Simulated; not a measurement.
The numbers below are computed, except where a source is named.
Valence configurations of Bh2+ (all share [Rn]). Code: a radial shooting solver on a logarithmic mesh with Libxc functionals. Model: scalar-relativistic Kohn-Sham, SCAN, spin-unpolarised, spherical densities, finite nucleus; meta-GGA in the generalised Kohn-Sham scheme; Fermi nuclear charge, rms radius 5.97 fm (estimated from 0.836 A^(1/3) + 0.57 fm). Energies are relative to 5f14 6d4 7s1; eigenvalues in eV.

| valence | E (eV) | e(5f) | e(6d) | e(7p) | e(7s) |
|---|---|---|---|---|---|
| 5f14 6d3 7s2 | -1.087 | -57.269 | -23.349 | - | -24.185 |
| 5f14 6d4 7s1 | 0.000 | -55.191 | -21.945 | - | -23.147 |
| 5f14 6d4.5 7s0.5 | 0.627 | -54.190 | -21.254 | - | -22.568 |
| 5f14 6d5 | 1.319 | -53.210 | -20.580 | - | - |
| 5f14 6d3 7s1 7p1 | 9.487 | -59.328 | -24.907 | -14.798 | -25.186 |
| 5f14 6d4 7p1 | 9.898 | -57.231 | -23.488 | -14.262 | - |
| 5f13.5 6d4 7s1.5 | 16.827 | -59.262 | -23.366 | - | -24.144 |
| 5f13.5 6d4 7s1 7p0.5 | 22.107 | -60.285 | -24.179 | -14.120 | -24.584 |
| 5f13 6d5 7s1 | 35.655 | -61.265 | -23.344 | - | -23.903 |
| 5f12.5 6d5 7s1 7p0.5 | 60.638 | -66.401 | -25.587 | -14.449 | -25.336 |

NIST lists [Rn] 5f14 6d4 7s1 as the ground configuration; this level of theory puts 5f14 6d3 7s2 lower, by 1.087 eV. The energies are those of spherical spin-averaged densities, not of single terms.

Time and hardware: 10 timed runs behind this took 0.14 to 0.16 s of wall time each (median 0.15 s), on one thread (processor not recorded).
